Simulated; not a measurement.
Species: the neptunium ion Np4+. Configuration: [Rn] 5f3 (the NIST ground configuration). Calculated with a radial shooting solver on a logarithmic mesh with Libxc functionals: Dirac Kohn-Sham, BP86, spin-unpolarised, spherical densities, finite nucleus; open shells are shared between the two j in proportion to 2j + 1; Fermi nuclear charge, rms radius 5.7436 fm.

Unscreened Slater integrals over Kohn-Sham orbitals (cm^-1). Large and small components are both included. Empty in this configuration: 6d3/2.

| integral | value |
|---|---|
| F0(5f7/2,5f7/2) | 154530 |
| F2(5f7/2,5f7/2) | 77362 |
| F4(5f7/2,5f7/2) | 50504 |
| F6(5f7/2,5f7/2) | 37047 |
| F0(5f7/2,5f5/2) | 156070 |
| F2(5f7/2,5f5/2) | 78127 |
| F4(5f7/2,5f5/2) | 51013 |
| G2(5f7/2,5f5/2) | 78041 |
| G4(5f7/2,5f5/2) | 50967 |
| G6(5f7/2,5f5/2) | 37394 |
| F0(5f7/2,6p3/2) | 126070 |
| F2(5f7/2,6p3/2) | 57348 |
| G2(5f7/2,6p3/2) | 38173 |
| G4(5f7/2,6p3/2) | 28405 |
| F0(5f7/2,6p1/2) | 136760 |
| G4(5f7/2,6p1/2) | 36169 |
| F0(5f7/2,6d3/2) | 104250 |
| F2(5f7/2,6d3/2) | 39669 |
| G3(5f7/2,6d3/2) | 18596 |
| G5(5f7/2,6d3/2) | 14193 |
| F0(5f5/2,5f5/2) | 157660 |
| F2(5f5/2,5f5/2) | 78959 |
| F4(5f5/2,5f5/2) | 51577 |
| F0(5f5/2,6p3/2) | 126780 |
| F2(5f5/2,6p3/2) | 56968 |
| G2(5f5/2,6p3/2) | 36988 |
| G4(5f5/2,6p3/2) | 27664 |
| F0(5f5/2,6p1/2) | 137700 |
| G2(5f5/2,6p1/2) | 48840 |
| F0(5f5/2,6d3/2) | 104640 |
| F2(5f5/2,6d3/2) | 39110 |
| G1(5f5/2,6d3/2) | 22886 |
| G3(5f5/2,6d3/2) | 17827 |
| F0(6p3/2,6p3/2) | 112800 |
| F2(6p3/2,6p3/2) | 62214 |
| F0(6p3/2,6p1/2) | 118970 |
| G2(6p3/2,6p1/2) | 61856 |
| F0(6p3/2,6d3/2) | 97374 |
| F2(6p3/2,6d3/2) | 50284 |
| G1(6p3/2,6d3/2) | 58886 |
| G3(6p3/2,6d3/2) | 37349 |
| F0(6p1/2,6p1/2) | 126900 |
| F0(6p1/2,6d3/2) | 100690 |
| G1(6p1/2,6d3/2) | 48159 |
| F0(6d3/2,6d3/2) | 87802 |
| F2(6d3/2,6d3/2) | 48034 |

Cost: the calculation behind this took 0.32 s of wall time on one thread of Intel Xeon Platinum 8259CL. The host was shared with other jobs.
